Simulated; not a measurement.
Basis sets compared for cis-Co(NH3)2(tfac)2 (C10H14CoF6N2O4). The state is a quartet with charge 0. Geometry r2SCAN-D4/def2-SVP. The program on 2 threads of AMD EPYC 7R13 on a shared host and a share (18 GiB) of an NVIDIA H100 80GB HBM3; times are rough, and most runs start from earlier orbitals.

| atom | x (Å) | y (Å) | z (Å) |
| --- | --- | --- | --- |
| C1 | -0.763 | -1.591 | -1.013 |
| C2 | -0.112 | -2.821 | -1.592 |
| C3 | -1.598 | -0.807 | -1.856 |
| C4 | -2.232 | 0.364 | -1.441 |
| C5 | -3.189 | 1.066 | -2.411 |
| C6 | 2.072 | -0.238 | 1.802 |
| C7 | 2.943 | -0.954 | 2.805 |
| C8 | 2.570 | -0.037 | 0.488 |
| C9 | 1.863 | 0.632 | -0.516 |
| C10 | 2.494 | 0.725 | -1.910 |
| Co11 | -0.625 | 0.576 | 0.959 |
| F12 | -4.443 | 1.038 | -1.924 |
| F13 | -3.220 | 0.513 | -3.633 |
| F14 | -2.845 | 2.355 | -2.556 |
| F15 | 1.813 | -0.070 | -2.761 |
| F16 | 3.781 | 0.339 | -1.947 |
| F17 | 2.430 | 1.974 | -2.387 |
| N18 | -1.827 | -0.194 | 2.561 |
| N19 | -0.870 | 2.654 | 1.462 |
| O20 | -0.498 | -1.318 | 0.192 |
| O21 | -2.156 | 0.954 | -0.322 |
| O22 | 0.930 | 0.126 | 2.207 |
| O23 | 0.718 | 1.162 | -0.458 |
| H24 | -1.152 | -0.420 | 3.295 |
| H25 | -2.206 | -1.082 | 2.226 |
| H26 | -2.599 | 0.322 | 2.984 |
| H27 | -1.077 | 3.015 | 2.393 |
| H28 | -1.629 | 2.938 | 0.836 |
| H29 | -0.030 | 3.132 | 1.131 |
| H30 | 0.058 | -3.563 | -0.800 |
| H31 | 0.874 | -2.522 | -1.989 |
| H32 | -0.688 | -3.260 | -2.418 |
| H33 | -1.772 | -1.151 | -2.875 |
| H34 | 2.535 | -1.968 | 2.963 |
| H35 | 2.893 | -0.434 | 3.774 |
| H36 | 3.989 | -1.045 | 2.480 |
| H37 | 3.568 | -0.407 | 0.252 |

Single mean-field runs in def2-SVP, def2-TZVP are fitted with def2-universal-jkfit. Another isomer (quartet) lies 0.03 eV lower at PBE0-D4/def2-TZVP; other spin states weren't run for this one.

Binding counts from free atoms (C triplet, Co quartet, F doublet, N quartet, O triplet, H doublet) in the same basis, without a counterpoise term.

```
           level  functions  energy (Eh)  HOMO (eV)  LUMO (eV)  binding per atom (eV)  wall time
 PBE-D4/def2-SVP        409   -2779.0005      -3.62      -2.91                   4.72      6.5 s
PBE0-D4/def2-SVP        409   -2779.0377      -6.16      -1.24                   4.55      7.5 s
```

**Question.** Estimate the rows for PBE-D4/def2-TZVP (with forces), PBE0-D4/def2-TZVP.

**Answer.** 
| level | functions | energy (Eh) | HOMO (eV) | LUMO (eV) | binding per atom (eV) | wall time |
| --- | --- | --- | --- | --- | --- | --- |
| PBE-D4/def2-TZVP (with forces) | 811 | -2780.8120 | -4.01 | -3.34 | 4.60 | 10 s |
| PBE0-D4/def2-TZVP | 811 | -2780.8328 | -6.39 | -1.46 | 4.45 | 14 s |
